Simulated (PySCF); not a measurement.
**`[SiH3]N[SiH2]SC1CC1`, C3H11NSSi2**

Geometry (Å), atoms numbered from 1 in this order:
```xyz
18

Si    3.8874    0.5008   -0.6020
N     2.3696    0.0066    0.0726
Si    0.8517   -0.0870   -0.7207
S    -0.5377   -0.5404    0.8445
C    -2.0027   -0.7663   -0.1721
C    -3.3347   -0.3988    0.3968
C    -2.7312    0.4309   -0.6947
H     4.0255    1.9597   -0.5602
H     3.8746    0.0403   -1.9873
H     4.9193   -0.1419    0.2082
H     2.3507   -0.1133    1.0727
H     0.8230   -1.1756   -1.6958
H     0.4563    1.1722   -1.3508
H    -1.9286   -1.6465   -0.7958
H    -3.3516    0.0151    1.3929
H    -4.1787   -1.0326    0.1686
H    -2.3486    1.4047   -0.4306
H    -3.1532    0.3785   -1.6875
```

Computed with GIAO B3LYP/pcSseg-1 magnetisability, rotational g tensor and spin-rotation constants, non-relativistic, gas phase in PySCF. Geometry: GFN2-xTB.

(1) Give the nuclear spin-rotation constants along the inertial axes (H = +C I·J) beside the isotropic shieldings.

(2) How do the rotational constants and the g tensor change when H8, H9, H10, H11, H12, H13, H14, H15, H16, H17, H18 are replaced by deuterium?

## Answers

(1) Rotational constants 5.7113, 0.5418, 0.5148 GHz. A star marks the isotopologue with that one atom substituted, in its own axes.
| atom | isotope | Caa (kHz) | Cbb (kHz) | Ccc (kHz) | mean (kHz) | σ (ppm) |
| --- | --- | --- | --- | --- | --- | --- |
| N2 | 14N | 0.187 | 0.008 | 0.016 | 0.070 | 267.4 |
| H8 | 1H | -0.490 | -0.038 | 0.014 | -0.171 | 27.1 |
| H9 | 1H | -0.488 | -0.010 | -0.016 | -0.171 | 27.2 |
| H10 | 1H | -0.266 | 0.000 | -0.044 | -0.103 | 27.1 |
| H11 | 1H | -0.669 | -0.008 | -0.068 | -0.248 | 32.4 |
| H12 | 1H | -0.450 | -0.043 | 0.020 | -0.158 | 26.6 |
| H13 | 1H | -0.439 | 0.000 | -0.021 | -0.153 | 26.5 |
| H14 | 1H | -0.562 | -0.059 | 0.006 | -0.205 | 30.1 |
| H15 | 1H | -0.598 | -0.031 | -0.028 | -0.219 | 31.3 |
| H16 | 1H | -0.121 | -0.060 | -0.041 | -0.074 | 31.0 |
| H17 | 1H | -0.516 | -0.062 | -0.007 | -0.195 | 31.5 |
| H18 | 1H | -0.589 | -0.005 | -0.051 | -0.215 | 31.1 |
| Si1 | 29Si* | -3.013 | -0.328 | -0.301 | -1.214 | 396.7 |
| Si3 | 29Si* | -3.254 | -0.360 | -0.323 | -1.312 | 360.9 |
| S4 | 33S* | 0.737 | 0.138 | 0.128 | 0.334 | 600.6 |
| C5 | 13C* | 0.908 | 0.072 | 0.067 | 0.349 | 169.0 |
| C6 | 13C* | 0.875 | 0.080 | 0.052 | 0.336 | 173.3 |

For the geometry as given, no vibrational averaging.

(2) Constants 4.3946, 0.4786, 0.4562 GHz; g -0.0429, -0.0053, -0.0040, against -0.0557, -0.0060, -0.0044 before.

Time and hardware: the PySCF run behind this (18 atoms in its input) took 58 s of wall time on one thread of Intel Xeon Platinum 8259CL, with a peak memory of 0.89 GiB. The host was shared with other jobs.
